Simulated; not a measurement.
All-electron atom: F3+ in [He] 2s2 2p2. Method: scalar-relativistic Kohn-Sham, PBE, spin-polarised, spherical densities, finite nucleus; open shells are filled with parallel spins first; Fermi nuclear charge, rms radius 2.8976 fm; computed with a radial shooting solver on a logarithmic mesh with Libxc functionals.

Radial electron density D(r) = 4 pi r^2 rho(r):

```
   r/bohr * D(r) (the largest magnitude, 9.78, reaches the edge; | marks zero)
 0.008303 | *
  0.01014 |  *
  0.01239 |   *
  0.01513 |     *
  0.01848 |       *
  0.02275 |          *
  0.02779 |              *
  0.03394 |                   *
  0.04146 |                         *
  0.05063 |                                 *
  0.06185 |                                        *
  0.07554 |                                               *
  0.09226 |                                                    *
   0.1127 |                                                      *
   0.1376 |                                                    *
   0.1681 |                                              *
   0.2053 |                                     *
   0.2528 |                           *
   0.3088 |                    *
   0.3771 |                  *
   0.4606 |                    *
   0.5626 |                        *
   0.6872 |                          *
   0.8394 |                       *
    1.025 |                *
    1.252 |         *
    1.529 |   *
    1.868 |*
    2.282 *
    2.787 *
```

D(r) has 2 maxima, at r = 0.114, 0.671 bohr, and minima at 0.371 bohr, inside which lie 2.18 electrons.

The run behind this took 0.06 s (wall time) on one thread (processor not recorded).
